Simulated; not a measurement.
Q: Neutral thorium, 90 electrons, occupied as [Rn] 6d2 7s2. Method: scalar-relativistic Kohn-Sham, PBE, spin-polarised, spherical densities, point nucleus; open shells are filled with parallel spins first (spin-orbit coupling, left out, can overturn this in heavy ions); computed with a radial shooting solver on a logarithmic mesh with Libxc functionals. Some entries of the table are withheld. Estimate them.

orbital,occ.,eigenvalue (eV),<r^2> (bohr^2)
1s down,1,-110063.8,0.0002779
1s up,1,-110063.8,0.0002779
2s up,1,-20409.20,0.004166
2s down,1,-20409.17,0.004166
2p up,3,-17069.93,0.003689
2p down,3,-17069.90,0.003689
3s up,1,-5115.119,0.02669
3s down,1,-5115.108,0.02669
3p up,3,-4183.277,0.02843
3p down,3,-4183.266,0.02843
3d up,5,-3349.979,0.02364
3d down,5,-3349.960,0.02364
4s up,1,-1286.055,0.1240
4s down,1,-1286.033,0.1240
4p up,3,-981.5471,0.1442
4p down,3,-981.5264,0.1442
4d up,5,-666.5492,0.1581
4d down,5,-666.5242,0.1581
4f up,7,-329.3105,0.1610
4f down,7,-329.2830,0.1610
5s up,1,-283.2009,0.5430
5s down,1,-283.1187,0.5430
5p up,3,-190.4971,0.6909
5p down,3,-190.4224,0.6910
5d up,5,-90.8229,0.9797
5d down,5,-90.7573,0.9788
6s up,1,(1),2.640
6s down,1,(2),2.613
6p up,3,-23.5553,(3)
6p down,3,-22.8888,(4)
7s up,1,-4.7052,18.09
7s down,1,-3.9631,19.48
6d up,2,-3.4523,11.36
6d down,0,-2.5353,12.36

A: 
(1) 6s up eigenvalue (eV): -45.9552
(2) 6s down eigenvalue (eV): -45.6040
(3) 6p up <r^2> (bohr^2): 3.993
(4) 6p down <r^2> (bohr^2): 3.933

The calculation behind this took 0.33 s (wall time) on one thread (processor not recorded).
